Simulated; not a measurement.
H₅B₃N₃, charge -1, singlet, geometry from GFN2-xTB (a state made from the parent by changing its charge) (a gas-phase anion, which may not be bound at this level). Base run: CCSD/def2-SVP run with an electronic-structure code.

The input:
Input:
```yaml
crystal:
  periodic: [false, false, false]
  atoms:
    - {symbol: B, position_ang: [-0.90282042, 1.08164098, 0.28505070]}
    - {symbol: N, position_ang: [-1.49487242, -0.14062443, 0.03058787]}
    - {symbol: B, position_ang: [-0.69616374, -1.23205932, -0.25233251]}
    - {symbol: N, position_ang: [0.76741479, -1.10795947, -0.28538343]}
    - {symbol: B, position_ang: [1.38682116, 0.13045991, -0.02837694]}
    - {symbol: N, position_ang: [0.55835230, 1.23267596, 0.25825577]}
    - {symbol: H, position_ang: [-1.52290935, 2.09006731, 0.54150788]}
    - {symbol: H, position_ang: [-1.12727750, -2.33937354, -0.48728013]}
    - {symbol: H, position_ang: [1.33487180, -1.92061508, -0.49489597]}
    - {symbol: H, position_ang: [2.58747553, 0.24340690, -0.05294456]}
    - {symbol: H, position_ang: [0.97239181, 2.13766211, 0.44768506]}
basis:
  gaussian:
    orbitals: def2-SVP
total_charge: -1
magnetization: {spin_polarized: false}
correlation: {method: ccsd}
```

The base run was repeated with changes; each row names its change, and settings that it needs were set with it.

```json
[
 {"change": "base", "ΔE vs base (kcal/mol)": "0.000", "MP2 correlation (Eh)": "-0.75031", "CC correlation without the perturbative part (Eh)": "-0.79117", "basis functions": "109", "core-seconds (rough)": "8"},
 {"change": "electrons = outside_noble_gas", "ΔE vs base (kcal/mol)": "0.000", "MP2 correlation (Eh)": "-0.75031", "CC correlation without the perturbative part (Eh)": "-0.79117", "basis functions": "109", "core-seconds (rough)": "9"},
 {"change": "method = mp2", "ΔE vs base (kcal/mol)": "25.64", "MP2 correlation (Eh)": "-0.75031", "CC correlation without the perturbative part (Eh)": "-", "basis functions": "109", "core-seconds (rough)": "2"},
 {"change": "diis_vectors = 2", "ΔE vs base (kcal/mol)": "0.000", "MP2 correlation (Eh)": "-0.75031", "CC correlation without the perturbative part (Eh)": "-0.79117", "basis functions": "109", "core-seconds (rough)": "10"},
 {"change": "reference functional = pbe0", "ΔE vs base (kcal/mol)": "2.86", "MP2 correlation (Eh)": "-", "CC correlation without the perturbative part (Eh)": "-0.81372", "basis functions": "109", "core-seconds (rough)": "10"},
 {"change": "fitting = cc-pVTZ-JKFIT (mean field), cc-pVTZ-RIFIT (correlation)", "ΔE vs base (kcal/mol)": "0.061", "MP2 correlation (Eh)": "-0.75023", "CC correlation without the perturbative part (Eh)": "-0.79114", "basis functions": "109", "core-seconds (rough)": "8"},
 {"change": "method = ccsd_t", "ΔE vs base (kcal/mol)": "-17.95", "MP2 correlation (Eh)": "-0.75031", "CC correlation without the perturbative part (Eh)": "-0.79117", "basis functions": "109", "core-seconds (rough)": "20"},
 {"change": "lower_state_search = off", "ΔE vs base (kcal/mol)": "0.000", "MP2 correlation (Eh)": "-0.75031", "CC correlation without the perturbative part (Eh)": "-0.79117", "basis functions": "109", "core-seconds (rough)": "8"},
 {"change": "method = bccd", "ΔE vs base (kcal/mol)": "1.08", "MP2 correlation (Eh)": "-0.75031", "CC correlation without the perturbative part (Eh)": "-0.78945", "basis functions": "109", "core-seconds (rough)": "10"},
 {"change": "method = rpa", "ΔE vs base (kcal/mol)": "-35.34", "MP2 correlation (Eh)": "-", "CC correlation without the perturbative part (Eh)": "-", "basis functions": "109", "core-seconds (rough)": "4"}
]
```

A gas-phase anion may not be bound at this level; its values then depend on the basis.
